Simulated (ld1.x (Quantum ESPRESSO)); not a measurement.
**fluorine (F): ultrasoft pseudisation with PBE, non-relativistic reference atom.**

ld1.x (Quantum ESPRESSO) 7.5 was run on this input:

```
&input
   title='F', zed=9., rel=0, dft='PBE', iswitch=3,
   config='[He] 2s2 2p5 3d-2',
   nld=3, rlderiv=1.95, eminld=-4.0, emaxld=5.0, deld=0.02
 /
 &inputp
   pseudotype=3, tm=.true., lloc=-1, rcloc=1.35,
   nlcc=.false.,
   file_pseudopw='F.UPF', file_wfcaegen='ae.wfc', file_wfcncgen='nc.wfc', file_beta='beta', file_chi='chi', file_wfcusgen='us.wfc'
 /
5
2S  1  0   2.00   0.00  0.55  0.70  0.0
2S  1  0   0.00  -1.30  0.55  0.70  0.0
2P  2  1   5.00   0.00  1.70  1.80  0.0
2P  2  1   0.00  -0.20  1.70  1.80  0.0
3D  3  2  -2.00   0.35  1.20  1.60  0.0
 &test
   configts(1)='2s2 2p5'
 /
```

Command:

```bash
ld1.x < F.in > F.out
```

The program printed (shortened: banner, matrices, multipoles, cross overlaps and the repeated all-electron block are left out):

```
Program LD1 v.7.5

     !!!!!!!!!!!!!!!!!!! WARNING !!!!!!!!!!!!!!!!!!!!!!!
     Message from routine ld1_readin:
     US requires at least two energies per channel 3D
     !!!!!!!!!!!!!!!!!!!!!!!!!!!!!!!!!!!!!!!!!!!!!!!!!!!
     --------------------------- All-electron run ----------------------------

     F

     atomic number is  9.00
     dft =PBE   lsd =0 sic =0 latt =0  beta=0.20 tr2=1.0E-14
     Exchange-correlation= PBE
                           (   1   4   3   4   0   0   0)
     mesh =1105 r(mesh) =  99.76081 a.u. xmin = -7.00 dx = 0.01250
     1 Ry =  13.60569312 eV

     n l     nl                  e(Ry)          e(Ha)          e(eV)
     1 0     1S 1( 2.00)       -48.7034       -24.3517      -662.6437
     2 0     2S 1( 2.00)        -2.1917        -1.0959       -29.8198
     2 1     2P 1( 5.00)        -0.8174        -0.4087       -11.1215

     final scf error:  2.5E-15 reached in  35 iterations

     Etot =    -199.302160 Ry,     -99.651080 Ha,   -2711.644031 eV

     Ekin =     198.789712 Ry,      99.394856 Ha,    2704.671814 eV
     Encl =    -476.948693 Ry,    -238.474346 Ha,   -6489.217548 eV
     Eh   =      99.262090 Ry,      49.631045 Ha,    1350.529532 eV
     Exc  =     -20.405269 Ry,     -10.202635 Ha,    -277.627828 eV

     normalization and overlap integrals

     s(1S/1S) =  1.000000  <r> =   0.1765  <r2> =    0.0421  r(max) =   0.1139
     s(2S/2S) =  1.000000  <r> =   1.0049  <r2> =    1.2317  r(max) =   0.7617
     s(2P/2P) =  1.000000  <r> =   1.1050  <r2> =    1.6382  r(max) =   0.7066

     ------------------------ End of All-electron run ------------------------

     --------------------- Generating US pseudopotential ---------------------

      Generating local potential from pseudized AE potential:
      Matching radius rcloc =   1.3500

      Local pseudo, rcloc= 1.354 Estimated cut-off energy=    13.56 Ry

      Wfc   2S  rcut= 0.550  Using Troullier-Martins method
      Wfc-us  2S rcutus= 0.707  Estimated cut-off energy=    87.34 Ry

      Wfc   2S  rcut= 0.550  Using Troullier-Martins method
      Wfc-us  2S rcutus= 0.707  Estimated cut-off energy=    88.73 Ry

      Wfc   2P  rcut= 1.695  Using Troullier-Martins method
      Wfc-us  2P rcutus= 1.782  Estimated cut-off energy=    25.43 Ry

      Wfc   2P  rcut= 1.695  Using Troullier-Martins method
      Wfc-us  2P rcutus= 1.782  Estimated cut-off energy=    36.77 Ry

      Wfc   3D  rcut= 1.195  Using Troullier-Martins method
      Wfc-us  3D rcutus= 1.612  Estimated cut-off energy=    39.10 Ry

     ------------------- End of pseudopotential generation -------------------

     Computing logarithmic derivative in   1.95726
     Computing logarithmic derivative in   1.95726
     Computing the partial wave expansion
     R is outside the sphere for l=    0 j= 0.00
     R is outside the sphere for l=    0 j= 0.00
     R is outside the sphere for l=    1 j= 0.00
     R is outside the sphere for l=    1 j= 0.00
     R is outside the sphere for l=    2 j= 0.00

     ---------------------- Testing the pseudopotential ----------------------

     F

     atomic number is  9.00   valence charge is  7.00
     dft =PBE   lsd =0 sic =0 latt =0  beta=0.20 tr2=1.0E-14
     mesh =1105 r(mesh) =  99.76081 xmin = -7.00 dx = 0.01250

     n l     nl             e AE (Ry)        e PS (Ry)    De AE-PS (Ry)
     1 0     2S   1( 2.00)       -2.19171       -2.19171        0.00000
     2 1     2P   1( 5.00)       -0.81742       -0.81742        0.00000

     eps = 8.5E-15  iter =  1

     Etot =    -199.302160 Ry,     -99.651080 Ha,   -2711.644031 eV
     Etotps =   -47.006672 Ry,     -23.503336 Ha,    -639.558358 eV

     Ekin =      12.900620 Ry,       6.450310 Ha,     175.521880 eV
     Encl =     -97.551644 Ry,     -48.775822 Ha,   -1327.257729 eV
     Ehrt =      41.135286 Ry,      20.567643 Ha,     559.674077 eV
     Ecxc =      -8.812592 Ry,      -4.406296 Ha,    -119.901423 eV
     Epseu=       5.321657 Ry,       2.660829 Ha,      72.404837 eV

     ---------------------- End of pseudopotential test ----------------------
```

Generation and configuration tests took about 4.1 s on one core of a shared server CPU.

Transferability test of the new file with ld1.x, input:

```
&input
   title='F', zed=9., rel=0, dft='PBE', iswitch=2,
   config='[He] 2s2 2p5 3d-2'
 /
 &test
   file_pseudo='F.UPF', nconf=8,
   configts(1)='2s2 2p5',
   configts(2)='2s2 2p4',
   configts(3)='2s2 2p3',
   configts(4)='2s2 2p2',
   configts(5)='2s2 2p1',
   configts(6)='2s2 2p5.3',
   configts(7)='2s1 2p5',
   configts(8)='2s2 2p4.5'
 /
```

```bash
ld1.x < F.test.in > F.test.out
```

Pseudopotential blocks of its output, shortened (energy terms left out; the distinct warnings before each block abridged to one line each):

```
     ---------------------- Testing the pseudopotential ----------------------

     n l     nl             e AE (Ry)        e PS (Ry)    De AE-PS (Ry)
     1 0     2S   1( 2.00)       -2.19171       -2.19171        0.00000
     2 1     2P   1( 5.00)       -0.81742       -0.81742        0.00000

     eps = 9.0E-15  iter =  1

     Etot =    -199.302160 Ry,     -99.651080 Ha,   -2711.644031 eV
     Etotps =   -47.006672 Ry,     -23.503336 Ha,    -639.558358 eV

     ---------------------- End of pseudopotential test ----------------------

          ---------------------- Testing the pseudopotential ----------------------

     n l     nl             e AE (Ry)        e PS (Ry)    De AE-PS (Ry)
     1 0     2S   1( 2.00)       -3.47653       -3.56469        0.08816  !
     2 1     2P   1( 4.00)       -2.08137       -2.13933        0.05796  !

     eps = 4.2E-15  iter = 36

     Etot =    -197.876168 Ry,     -98.938084 Ha,   -2692.242422 eV
     Etotps =   -45.549266 Ry,     -22.774633 Ha,    -619.729334 eV
     dEtot_ae =       1.425992 Ry
     dEtot_ps =       1.457406 Ry,   Delta E=      -0.031414 Ry

     ---------------------- End of pseudopotential test ----------------------

          ---------------------- Testing the pseudopotential ----------------------

     n l     nl             e AE (Ry)        e PS (Ry)    De AE-PS (Ry)
     1 0     2S   1( 2.00)       -4.99000       -5.13384        0.14384  !
     2 1     2P   1( 3.00)       -3.60211       -3.64792        0.04581  !

     eps = 8.1E-15  iter = 40

     Etot =    -195.054202 Ry,     -97.527101 Ha,   -2653.847612 eV
     Etotps =   -42.666656 Ry,     -21.333328 Ha,    -580.509433 eV
     dEtot_ae =       4.247958 Ry
     dEtot_ps =       4.340016 Ry,   Delta E=      -0.092057 Ry

     ---------------------- End of pseudopotential test ----------------------

          Warning: n=2, l=1 expected 0 nodes, found 1
     ---------------------- Testing the pseudopotential ----------------------

     n l     nl             e AE (Ry)        e PS (Ry)    De AE-PS (Ry)
     1 0     2S   1( 2.00)       -6.69508       -6.81650        0.12142  !
     2 1     2P   1( 2.00)       -5.34772       -5.25398       -0.09374  !

     eps = 8.7E-15  iter = 54

     Etot =    -190.597057 Ry,     -95.298528 Ha,   -2593.205067 eV
     Etotps =   -38.221307 Ry,     -19.110654 Ha,    -520.027379 eV
     dEtot_ae =       8.705103 Ry
     dEtot_ps =       8.785365 Ry,   Delta E=      -0.080262 Ry

     ---------------------- End of pseudopotential test ----------------------

          Warning: n=1, l=0 expected 0 nodes, found 1
     ---------------------- Testing the pseudopotential ----------------------

     n l     nl             e AE (Ry)        e PS (Ry)    De AE-PS (Ry)
     1 0     2S   1( 2.00)       -8.56755       -8.56368       -0.00388
     2 1     2P   1( 1.00)       -7.29651       -6.90523       -0.39128  !

     eps = 8.7E-15  iter = 60

     Etot =    -184.290989 Ry,     -92.145495 Ha,   -2507.406643 eV
     Etotps =   -32.143723 Ry,     -16.071862 Ha,    -437.337631 eV
     dEtot_ae =      15.011171 Ry
     dEtot_ps =      14.862949 Ry,   Delta E=       0.148222 Ry

     ---------------------- End of pseudopotential test ----------------------

          Warning: convergence not achieved
     ---------------------- Testing the pseudopotential ----------------------

     n l     nl             e AE (Ry)        e PS (Ry)    De AE-PS (Ry)
     1 0     2S   1( 2.00)       -1.86143       -1.82298       -0.03846  !
     2 1     2P   1( 5.30)       -0.49741       -0.46697       -0.03044  !

     eps = 2.2E+00  iter =201

     Etot =    -199.498611 Ry,     -99.749305 Ha,   -2714.316878 eV
     Etotps =   -47.262048 Ry,     -23.631024 Ha,    -643.032927 eV
     dEtot_ae =      -0.196451 Ry
     dEtot_ps =      -0.255376 Ry,   Delta E=       0.058926 Ry

     ---------------------- End of pseudopotential test ----------------------

          ---------------------- Testing the pseudopotential ----------------------

     n l     nl             e AE (Ry)        e PS (Ry)    De AE-PS (Ry)
     1 0     2S   1( 1.00)       -3.48851       -3.62404        0.13552  !
     2 1     2P   1( 5.00)       -2.08991       -2.19429        0.10438  !

     eps = 6.8E-15  iter = 71

     Etot =    -196.479257 Ry,     -98.239628 Ha,   -2673.236473 eV
     Etotps =   -44.121854 Ry,     -22.060927 Ha,    -600.308403 eV
     dEtot_ae =       2.822903 Ry
     dEtot_ps =       2.884819 Ry,   Delta E=      -0.061915 Ry

     ---------------------- End of pseudopotential test ----------------------

          BEWARE! Errors in PS-KS equations
     ---------------------- Testing the pseudopotential ----------------------

     n l     nl             e AE (Ry)        e PS (Ry)    De AE-PS (Ry)
     1 0     2S   1( 2.00)       -2.80207       -1.42164       -1.38043  !
     2 1     2P   1( 4.50)       -1.41432       -0.43227       -0.98205  !

     eps = 4.9E-16  iter = 29

     Etot =    -198.747331 Ry,     -99.373666 Ha,   -2704.095195 eV
     Etotps =    -4.788489 Ry,      -2.394244 Ha,     -65.150711 eV
     dEtot_ae =       0.554829 Ry
     dEtot_ps =      42.218183 Ry,   Delta E=     -41.663354 Ry

     ---------------------- End of pseudopotential test ----------------------
```
